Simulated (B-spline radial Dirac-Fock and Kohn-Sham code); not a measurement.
**1s emission of Ra**

System: atomic radium in the configuration [Rn] 7s2.

Method: a relativistic independent-particle model: LDA orbitals of the hole state, radiative multipoles to third order, Auger rates from the Coulomb interaction with a continuum orbital, Dirac-Fock energies. Computed with a radial atomic solver.

```
line  multipole  energy (eV)  rate (s⁻¹)  share (%)  tabulated share (%)
K-L1         M1      84670.3    9.51e+13     0.0824                    –
K-L2         E1      85425.0    3.42e+16       29.6                 29.6
K-L3         E1      88464.4    5.59e+16       48.5                 48.3
K-M1         M1      99079.4    3.03e+13     0.0263                    –
K-M2         E1      99418.8    6.28e+15       5.44                 5.66
K-M3         E1     100117.2    1.23e+16       10.7                 11.0
K-M4         E2     100658.5    2.03e+14      0.176                    –
K-M5         E2     100801.2    2.37e+14      0.206                    –
K-N2         E1     102844.6    1.54e+15       1.34                 1.43
K-N3         E1     103023.9    3.11e+15       2.69                 2.88
K-N4         E2     103267.5    5.74e+13     0.0498                    –
K-N5         E2     103300.8    6.72e+13     0.0583                    –
K-O2         E1     103709.8    3.48e+14      0.302                    –
K-O3         E1     103748.7    6.94e+14      0.602                    –
K-P2         E1     103891.9    5.75e+13     0.0499                    –
K-P3         E1     103897.9    1.09e+14     0.0941                    –
```

The listed lines hold 100.0 % of the radiative rate. The radiative width is 75.9 eV in the length form and 77.6 eV in the velocity form; the two differ because the transition energies are not eigenvalue differences of the potential that gave the orbitals. Kα2/Kα1 is 0.611 and Kβ/Kα is 0.278; a single-potential model such as this gives Kβ/Kα some per cent low, since it omits exchange and overlap corrections. Tabulated shares: Scofield radiative rates as tabulated in xraylib 4.2.
